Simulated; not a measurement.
Born–Oppenheimer molecular dynamics of Cl2H4SSi (8 atoms, charge 0, multiplicity 1). It starts at the highest image of a converged band. Of that band: Neighbouring images differ by up to 3.4 eV, so the band resolves the path poorly. A vibrational analysis at the climbing image gives one clearly imaginary mode, 1996i cm⁻¹: a first-order saddle point.

The calculation used RHF/6-31G* in the program.

| Property | Result |
| --- | --- |
| ensemble | NVE (velocity Verlet) |
| time step | 0.5 fs |
| steps asked | 200 |
| starting velocities drawn for | 300 K |
| seed | 6459 |

Frames 0.5 fs apart, positions in Å, forces in eV/Å.

Velocities at 75.0 fs (Å/ps):

```
Si -5.24 -8.91 -17.18
H -4.21 -33.90 -34.68
Cl -5.03 -1.78 4.02
Cl -1.95 -5.58 0.51
H -12.36 12.35 -13.78
S 13.25 15.65 6.25
H 16.94 29.36 52.31
H -30.41 1.85 116.90
```

```xyz
8
Properties=species:S:1:pos:R:3:forces:R:3 time_fs=75.0 energy_less_start_eV=-2.374 T=3365
Si -0.274 -0.615 -0.651 -0.99 -2.71 -1.97
H -0.669 -1.802 0.290 0.26 2.11 -0.18
Cl 1.643 -0.144 -0.738 2.45 -0.27 0.75
Cl -1.011 1.232 -0.983 -1.53 0.83 0.85
H -0.494 -1.226 -1.989 -0.23 -0.08 0.48
S 1.950 2.875 1.724 3.84 2.46 0.62
H 2.757 1.859 2.037 0.27 0.47 -0.02
H 1.039 2.086 1.634 -4.07 -2.81 -0.53
8
Properties=species:S:1:pos:R:3:forces:R:3 time_fs=75.5 energy_less_start_eV=-2.476 T=3492
Si -0.277 -0.619 -0.660 -0.96 -2.68 -1.87
H -0.671 -1.817 0.273 0.26 2.14 -0.17
Cl 1.640 -0.145 -0.736 2.43 -0.29 0.74
Cl -1.012 1.230 -0.983 -1.55 0.84 0.85
H -0.500 -1.219 -1.996 -0.22 -0.13 0.37
S 1.957 2.883 1.728 2.93 1.62 0.39
H 2.766 1.874 2.063 0.24 0.48 -0.06
H 1.019 2.083 1.691 -3.12 -1.99 -0.26
8
Properties=species:S:1:pos:R:3:forces:R:3 time_fs=76.0 energy_less_start_eV=-2.588 T=3632
Si -0.280 -0.624 -0.669 -0.90 -2.58 -1.77
H -0.672 -1.826 0.255 0.24 2.11 -0.13
Cl 1.638 -0.146 -0.734 2.39 -0.31 0.73
Cl -1.013 1.227 -0.982 -1.56 0.85 0.85
H -0.507 -1.214 -2.001 -0.21 -0.18 0.24
S 1.964 2.891 1.731 1.72 0.59 0.28
H 2.775 1.891 2.089 0.19 0.48 -0.09
H 0.991 2.076 1.749 -1.87 -0.96 -0.12
8
Properties=species:S:1:pos:R:3:forces:R:3 time_fs=76.5 energy_less_start_eV=-2.662 T=3727
Si -0.283 -0.629 -0.678 -0.83 -2.43 -1.69
H -0.672 -1.830 0.236 0.22 2.05 -0.06
Cl 1.636 -0.147 -0.732 2.35 -0.34 0.72
Cl -1.014 1.224 -0.982 -1.57 0.85 0.85
H -0.515 -1.208 -2.006 -0.21 -0.24 0.10
S 1.971 2.899 1.734 0.51 -0.40 0.30
H 2.785 1.908 2.115 0.15 0.48 -0.12
H 0.959 2.066 1.806 -0.62 0.03 -0.11
8
Properties=species:S:1:pos:R:3:forces:R:3 time_fs=77.0 energy_less_start_eV=-2.682 T=3752
Si -0.285 -0.634 -0.687 -0.73 -2.22 -1.62
H -0.672 -1.830 0.218 0.18 1.93 0.04
Cl 1.634 -0.148 -0.729 2.30 -0.37 0.70
Cl -1.016 1.222 -0.981 -1.57 0.85 0.85
H -0.523 -1.204 -2.010 -0.20 -0.30 -0.04
S 1.978 2.907 1.737 -0.53 -1.20 0.42
H 2.795 1.927 2.140 0.11 0.46 -0.14
H 0.926 2.057 1.862 0.46 0.84 -0.20
8
Properties=species:S:1:pos:R:3:forces:R:3 time_fs=77.5 energy_less_start_eV=-2.653 T=3717
Si -0.288 -0.640 -0.696 -0.62 -1.95 -1.59
H -0.672 -1.824 0.200 0.12 1.76 0.17
Cl 1.632 -0.149 -0.727 2.24 -0.40 0.68
Cl -1.017 1.219 -0.981 -1.58 0.84 0.85
H -0.531 -1.200 -2.015 -0.19 -0.36 -0.19
S 1.985 2.915 1.740 -1.35 -1.78 0.59
H 2.806 1.946 2.166 0.07 0.44 -0.16
H 0.893 2.050 1.918 1.31 1.45 -0.35
8
Properties=species:S:1:pos:R:3:forces:R:3 time_fs=78.0 energy_less_start_eV=-2.594 T=3642
Si -0.291 -0.645 -0.706 -0.49 -1.63 -1.59
H -0.672 -1.815 0.182 0.05 1.54 0.34
Cl 1.631 -0.150 -0.725 2.17 -0.43 0.66
Cl -1.019 1.217 -0.980 -1.57 0.82 0.84
H -0.540 -1.196 -2.020 -0.19 -0.41 -0.32
S 1.992 2.923 1.744 -1.94 -2.16 0.77
H 2.816 1.967 2.190 0.04 0.41 -0.17
H 0.864 2.046 1.974 1.93 1.85 -0.52
8
Properties=species:S:1:pos:R:3:forces:R:3 time_fs=78.5 energy_less_start_eV=-2.523 T=3552
Si -0.295 -0.651 -0.715 -0.35 -1.25 -1.64
H -0.671 -1.802 0.165 -0.04 1.27 0.54
Cl 1.629 -0.151 -0.723 2.10 -0.46 0.64
Cl -1.020 1.214 -0.980 -1.57 0.80 0.83
H -0.549 -1.194 -2.026 -0.18 -0.46 -0.44
S 1.999 2.931 1.747 -2.36 -2.39 0.94
H 2.827 1.989 2.215 0.02 0.38 -0.17
H 0.840 2.046 2.028 2.37 2.11 -0.69
8
Properties=species:S:1:pos:R:3:forces:R:3 time_fs=79.0 energy_less_start_eV=-2.455 T=3466
Si -0.298 -0.657 -0.725 -0.19 -0.83 -1.74
H -0.670 -1.785 0.149 -0.14 0.95 0.77
Cl 1.628 -0.152 -0.720 2.02 -0.50 0.61
Cl -1.022 1.212 -0.979 -1.56 0.78 0.82
H -0.559 -1.193 -2.033 -0.16 -0.49 -0.53
S 2.006 2.938 1.750 -2.64 -2.49 1.09
H 2.838 2.012 2.239 0.01 0.34 -0.17
H 0.821 2.052 2.080 2.67 2.25 -0.85
8
Properties=species:S:1:pos:R:3:forces:R:3 time_fs=79.5 energy_less_start_eV=-2.401 T=3397
Si -0.301 -0.663 -0.735 -0.02 -0.38 -1.90
H -0.670 -1.767 0.135 -0.25 0.59 1.03
Cl 1.627 -0.153 -0.718 1.94 -0.53 0.58
Cl -1.024 1.210 -0.978 -1.55 0.75 0.80
H -0.569 -1.193 -2.041 -0.14 -0.51 -0.58
S 2.012 2.945 1.754 -2.83 -2.52 1.23
H 2.848 2.036 2.262 0.00 0.30 -0.16
H 0.808 2.062 2.131 2.86 2.31 -1.00
8
Properties=species:S:1:pos:R:3:forces:R:3 time_fs=80.0 energy_less_start_eV=-2.369 T=3355
Si -0.304 -0.669 -0.745 0.15 0.08 -2.10
H -0.670 -1.747 0.124 -0.37 0.21 1.30
Cl 1.625 -0.154 -0.715 1.85 -0.57 0.54
Cl -1.026 1.207 -0.978 -1.53 0.71 0.79
H -0.580 -1.194 -2.051 -0.12 -0.52 -0.60
S 2.019 2.953 1.758 -2.94 -2.49 1.34
H 2.859 2.060 2.285 0.00 0.26 -0.15
H 0.802 2.079 2.179 2.97 2.32 -1.13
8
Properties=species:S:1:pos:R:3:forces:R:3 time_fs=80.5 energy_less_start_eV=-2.364 T=3349
Si -0.307 -0.674 -0.755 0.31 0.52 -2.33
H -0.671 -1.727 0.115 -0.49 -0.16 1.57
Cl 1.625 -0.155 -0.713 1.75 -0.61 0.51
Cl -1.028 1.205 -0.977 -1.51 0.68 0.76
H -0.591 -1.197 -2.062 -0.09 -0.52 -0.57
S 2.025 2.959 1.761 -3.00 -2.43 1.44
H 2.870 2.085 2.308 0.01 0.22 -0.14
H 0.804 2.101 2.224 3.02 2.29 -1.24
```

Of the whole run (100 fs, mean temperature of the second half 3881 K): The conserved energy stayed within 0.82 meV per atom of its start (net change 0.041 meV per atom), so the integration is sound. The kinetic energy rose, since the run started high on the potential surface and went downhill. It ends in pieces (Cl2H2Si + H2S), so much of that is their flight and rotation, not heat. A run of 0.1 ps of so small a system gives no equilibrium averages. The orbitals stay closed-shell, which can raise the energy where a bond breaks towards radicals; this wasn't checked here.

Time of the run: 4.3 min on 1 thread of Intel(R) Xeon(R) 6975P-C (Granite Rapids), with other jobs on the host, peak memory 0.18 GiB.
